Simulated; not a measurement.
Reactions of ClH7OSi3, SMILES `O[SiH2][SiH]([SiH3])Cl`.

Isolated molecules relaxed with PBE0-D4/def2-TZVP; ΔE leaves out vibrations. CCSD(T)/CBS adds triple-zeta CCSD(T) − MP2 to the extrapolated MP2 energy (def2 sets, frozen cores). This one scheme is used for every species. Functionals use def2-TZVPP. B3LYP here is the variant with VWN-RPA as its local correlation; programs differ in this. Each species was taken in one conformer, which may not be the lowest.

```json
{"reaction": "`O[SiH2][SiH]([SiH3])Cl` + HCl → `O[SiH2][SiH](Cl)Cl` + SiH₄", "r2SCAN-D4 (eV)": "-0.95", "B3LYP-D4 (eV)": "-0.97", "MP2/CBS(def2) (eV)": "-1.07", "PBE0-D4 (eV)": "-0.87"}
{"reaction": "`O[SiH2][SiH]([SiH3])Cl` + `C[SiH2]N` → `C[SiH2]N[SiH2]O` + `[SiH3][SiH2]Cl`", "r2SCAN-D4 (eV)": "-0.77", "B3LYP-D4 (eV)": "-0.80", "MP2/CBS(def2) (eV)": "-0.90", "PBE0-D4 (eV)": "-0.69"}
{"reaction": "`O[SiH2][SiH]([SiH3])Cl` + CH₃OH → `CO[SiH]([SiH3])Cl` + `O[SiH3]`", "r2SCAN-D4 (eV)": "-1.02", "B3LYP-D4 (eV)": "-1.06", "MP2/CBS(def2) (eV)": "-1.14", "PBE0-D4 (eV)": "-0.88"}
{"reaction": "`O[SiH2][SiH]([SiH3])Cl` + H₂ → `O[SiH2][SiH2]Cl` + SiH₄", "r2SCAN-D4 (eV)": "-0.08", "B3LYP-D4 (eV)": "-0.14", "MP2/CBS(def2) (eV)": "-0.12", "PBE0-D4 (eV)": "-0.05"}
{"reaction": "`O[SiH2][SiH]([SiH3])Cl` → `O[SiH]([SiH3])Cl` + `[SiH2]`", "r2SCAN-D4 (eV)": "2.55", "B3LYP-D4 (eV)": "2.29", "MP2/CBS(def2) (eV)": "2.47", "PBE0-D4 (eV)": "2.52"}
{"reaction": "`O[SiH2][SiH]([SiH3])Cl` + `N[SiH3]` → `O[SiH2]N[SiH3]` + `[SiH3][SiH2]Cl`", "r2SCAN-D4 (eV)": "-0.75", "B3LYP-D4 (eV)": "-0.77", "MP2/CBS(def2) (eV)": "-0.88", "PBE0-D4 (eV)": "-0.67"}
{"reaction": "`O[SiH2][SiH]([SiH3])Cl` + H₂O → `O[SiH2][SiH](O)Cl` + SiH₄", "r2SCAN-D4 (eV)": "-0.93", "B3LYP-D4 (eV)": "-0.96", "MP2/CBS(def2) (eV)": "-0.97", "PBE0-D4 (eV)": "-0.79"}
{"reaction": "`O[SiH2][SiH]([SiH3])Cl` + `BO` → `BO[SiH]([SiH3])Cl` + `O[SiH3]`", "r2SCAN-D4 (eV)": "-0.83", "B3LYP-D4 (eV)": "-0.89", "MP2/CBS(def2) (eV)": "-0.97", "PBE0-D4 (eV)": "-0.71"}
{"reaction": "`O[SiH2][SiH]([SiH3])Cl` + NH₃ → `N[SiH]([SiH3])Cl` + `O[SiH3]`", "r2SCAN-D4 (eV)": "-0.57", "B3LYP-D4 (eV)": "-0.60", "MP2/CBS(def2) (eV)": "-0.68", "PBE0-D4 (eV)": "-0.48"}
{"reaction": "`O[SiH2][SiH]([SiH3])Cl` + `N[SiH2][SiH3]` → `O[SiH2]N[SiH2][SiH3]` + `[SiH3][SiH2]Cl`", "r2SCAN-D4 (eV)": "-0.77", "B3LYP-D4 (eV)": "-0.80", "MP2/CBS(def2) (eV)": "-0.90", "PBE0-D4 (eV)": "-0.70"}
```

(1) Give the CCSD(T)/CBS values in the same order. (Best estimate.)

Largest T1 diagnostic: 0.014, for `[SiH2]`.

## Answers

(1) The program gave: -0.97, -0.84, -1.07, -0.14, 2.31, -0.82, -0.92, -0.91, -0.61, -0.85 eV.

Wall times of runs on species here (2 to 14 atoms): PBE0-D4/def2-TZVPP single point (24 runs), 0.05 to 7.5 s each on 2 to 4 threads, plus one NVIDIA H100 GPU for 2 of the runs; r2SCAN-D4/def2-TZVPP single point (24 runs), 0.2 to 12 s each on 2 to 4 threads, plus one NVIDIA H100 GPU for 2 of the runs; CCSD(T)/def2-TZVPP single point (24 runs), 0.1 s to 4.1 min each on 2 to 4 threads, plus one NVIDIA H100 GPU for 3 of the runs; PBE0-D4/def2-TZVP relaxation (24 runs), 0.15 to 85 s each on 2 to 4 threads, plus one NVIDIA H100 GPU for 2 of the runs. They ran on various AMD EPYC and Arm Neoverse processors (where recorded). Some hosts and some GPUs were shared, so the times are rough. The program was a development build.
